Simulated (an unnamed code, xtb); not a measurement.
Molecule: MnBr, net charge 0, septet state. The spin state was set by rule; other spins were not relaxed. SMILES: [Mn][Br]

Atoms: Mn1, Br2. Bonds: Mn1-Br2.

Optimised bond lengths (Å) and angles (degrees) at several levels: GFN-FF with xtb; GFN2-xTB with xtb; HF/def2-TZVP with the unnamed code; SVWN5/def2-TZVP with the unnamed code; PBE/def2-TZVP with the unnamed code; r2SCAN/def2-TZVP with the unnamed code; wB97X-V/def2-TZVP with the unnamed code.

```json
[
 {"coordinate": "Mn1-Br2", "GFN-FF": "2.179", "GFN2-xTB": "2.155", "HF/def2-TZVP": "2.477", "SVWN5/def2-TZVP": "2.330", "PBE/def2-TZVP": "…", "r2SCAN/def2-TZVP": "2.384", "wB97X-V/def2-TZVP": "2.390"}
]
```

Problem. Fill in the missing entries.

Solution. 
- Mn1-Br2, PBE/def2-TZVP: 2.382
